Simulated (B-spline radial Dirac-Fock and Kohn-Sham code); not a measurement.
**Hs⁷⁵⁺: eigenvalues, ΔSCF and the reference**

System: hassium as Hs⁷⁵⁺, configuration [Ar] 3d10 4s2 4p3 (predicted ground configuration).

The density-functional columns are spherical, spin-unpolarised Dirac-Kohn-Sham results without Breit or QED terms: −ε is minus the orbital energy of the initial state and ΔSCF the difference of two total energies. The reference in the last column comes from Dirac-Fock (average of configuration) total-energy differences with a finite nucleus, the Breit interaction including its frequency dependence, and self-energy and vacuum-polarisation corrections. All numbers are from a B-spline atomic structure program, in eV; a selection of levels is shown. The Kohn-Sham columns are given as differences from the reference. For the 1s level of heavy atoms much of the gap between ΔSCF and the reference is the Breit and QED part, -1319.3 eV here; for other levels the error of the functional can be larger.

```
level  LDA −ε − DF  LDA ΔSCF − DF  Dirac-Fock
    K       +261.8        +1346.4    178377.1
   L1       -211.8          +40.9     40024.7
   L3       -193.3          +41.1     30235.4
   M1       -157.9          -56.6     14287.9
   M3       -122.8          -31.2     11623.1
   M4        -90.1          +16.9     10951.8
   M5        -96.4           +5.4     10555.4
   N1        -35.0          +16.7      6953.6
 N2,3        -31.5          +17.2      6236.2
```

Values without a named source are computed, but for edge energies of neutral atoms, which are taken from tables.
